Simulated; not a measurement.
The numbers below are computed, except where a source is named.
Ra42+, 46 electrons, occupied as [Kr] 4d10.

Level of theory: Dirac Kohn-Sham, PBE, spin-unpolarised, spherical densities, finite nucleus; Fermi nuclear charge, rms radius 5.7211 fm (a radial shooting solver on a logarithmic mesh with Libxc functionals).

Energy parts (eV):
part                       energy
total                  -651861.21
kinetic                 785606.58
electron-nucleus      -1580589.51
Hartree                 153088.95
exchange-correlation     -9967.23

Orbitals (lengths in bohr, moments of r in powers of bohr; <r^-3> diverges for s and p1/2; r(max) is where P^2 peaks; r(90%) holds 90 % of the orbital's charge):
orbital,occ.,eigenvalue (eV),r(max),<r>,r(90%),<r^-3>,small-component weight
1s1/2,2,-105729.4,0.008784,0.01457,0.0269,-,1.15e-01
2s1/2,2,-20910.05,0.05191,0.06047,0.0954,-,2.68e-02
2p1/2,2,-20213.54,0.03743,0.04922,0.0829,-,2.70e-02
2p3/2,4,-17139.79,0.04586,0.05891,0.0957,30070,2.32e-02
3s1/2,2,-6548.096,0.1459,0.1563,0.230,-,9.26e-03
3p1/2,2,-6233.312,0.1354,0.1471,0.222,-,9.20e-03
3p3/2,4,-5523.331,0.1520,0.1641,0.245,7451,8.13e-03
3d3/2,4,-5017.031,0.1174,0.1419,0.220,1313,7.98e-03
3d5/2,6,-4869.740,0.1218,0.1469,0.226,1037,7.70e-03
4s1/2,2,-2797.911,0.3154,0.3231,0.459,-,3.79e-03
4p1/2,2,-2657.837,0.3105,0.3194,0.459,-,3.71e-03
4p3/2,4,-2441.990,0.3385,0.3466,0.496,2330,3.35e-03
4d3/2,4,-2219.692,0.3226,0.3359,0.491,402.3,3.19e-03
4d5/2,6,-2175.900,0.3303,0.3434,0.501,313.3,3.10e-03

The highest occupied level is 4d5/2 at -2175.9 eV. For comparison, the ionisation energy in NIST's Atomic Spectra Database is 2208 eV (theoretical). In exact Kohn-Sham theory the highest level is minus the ionisation energy, but local and semilocal functionals leave it too shallow, through self-interaction and a potential that decays too fast; potentials with the right tail come closer.

Timing: the calculation behind this needed 0.15 s of wall time on one thread (processor not recorded).
